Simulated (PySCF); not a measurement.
Why did this PySCF run fail?

```python
from pyscf import gto, dft

mol = gto.M(
    atom='Si 0 0 0; I 2.3489 0 0; I -1.1745 2.0342 0; I -1.1745 -2.0342 0',
    basis='sbkjc',
    ecp={'Si': 'sbkjc', 'I': 'sbkjc'},
    charge=1,
    spin=1,
    verbose=3,
)
mf = dft.RKS(mol, xc='hcth407')
mf.kernel()
mf.stability(internal=True, external=True)
mf.dip_moment()
print('orbital energies (hartree):', mf.mo_energy[..., max(0, mol.nelec[1]-3):mol.nelec[0]+3].round(4))
```

```bash
$ OMP_NUM_THREADS=1 python input.py
```

The log, shortened:

```
RuntimeError: Electron number 24 and spin 1 are not consistent
Note mol.spin = 2S = Nalpha - Nbeta, not 2S+1
```

Q: Which setting is at fault, why, and what does a mended input give?

A: The spin (2S) (1): the number of electrons and the number of unpaired electrons must both be even or both be odd. With this edit
```diff
-     spin=1,
+     spin=0,
```
the run finishes: E(SCF) = -38.209690 Eh, internal stable; real -> complex stable; RHF/RKS -> UHF/UKS stable.

The dipole of an ion depends on the origin.
